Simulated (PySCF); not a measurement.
C5H9BF3P.
Cartesian coordinates in Å at the PBE0-D3(BJ)/def2-SVP level; atoms count from 1:
```xyz
19
C5H9BF3P angstrom
C     -2.2426   -1.9823   -1.6401
C     -1.8446   -0.9422   -1.1567
P     -1.3737    0.5509   -0.3667
C      0.1939    0.1932    0.4987
C      1.3182   -0.3908   -0.3434
C      2.5702   -0.6634    0.4754
B     -2.7363    1.4763    1.0359
F     -1.9891    2.5681    1.3674
F     -3.8746    1.7298    0.3587
F     -2.8133    0.5228    1.9998
H     -2.5949   -2.9019   -2.0737
H     -0.9809    1.3517   -1.4694
H      0.4758    1.1551    0.9607
H     -0.0865   -0.4736    1.3318
H      0.9678   -1.3226   -0.8179
H      1.5529    0.3026   -1.1691
H      2.9524    0.2578    0.9427
H      2.3696   -1.3860    1.2820
H      3.3729   -1.0776   -0.1525
```

Computed with PySCF at PBE0/pcSseg-1, non-relativistic, on one gas-phase PBE0-D3(BJ)/def2-SVP geometry that isn't relaxed in the solvent. The solvent is an IEF-PCM continuum (cavity from Bondi-type radii × 1.2). The model holds no explicit solvent molecules, cavitation or dispersion.

| run | E − E(gas) (kJ/mol) | HOMO (eV) | HOMO–LUMO gap (eV) | dipole (D) |
| --- | --- | --- | --- | --- |
| gas | 0.00 | -8.10 | 7.14 | 6.13 |
| P | -30.89 | -7.98 | 7.32 | 6.93 |
| Q | -35.18 | -7.97 | 7.34 | 7.03 |

**Question.** The runs were made in chloroform and tetrahydrofuran. Which run belongs to which solvent?

**Answer.** P = chloroform, Q = tetrahydrofuran. The dielectric constants are 4.711 (chloroform), 7.426 (tetrahydrofuran), and the energy falls further as ε rises. In this model the ground state sees the solvent through ε alone.

**Question.** How constant is the ratio of the lowering to (ε − 1)/(2ε + 1)?

**Answer.** 
| solvent | (ε − 1)/(2ε + 1) | E − E(gas) (kJ/mol) | ratio (kJ/mol) | polarisation term (kJ/mol) |
| --- | --- | --- | --- | --- |
| chloroform | 0.356 | -30.89 | -86.7 | -33.80 |
| tetrahydrofuran | 0.405 | -35.18 | -86.8 | -38.99 |

The ratio changes by 0.0 % in size from chloroform to tetrahydrofuran. The polarisation term is half the interaction of the solute with the induced surface charges.

Time: 48 s; peak memory 1.2 GiB. Hardware: an Arm Neoverse V2 with one thread, on a shared host. This is the whole shielding run at PBE0/pcSseg-1 in tetrahydrofuran, SCF included.
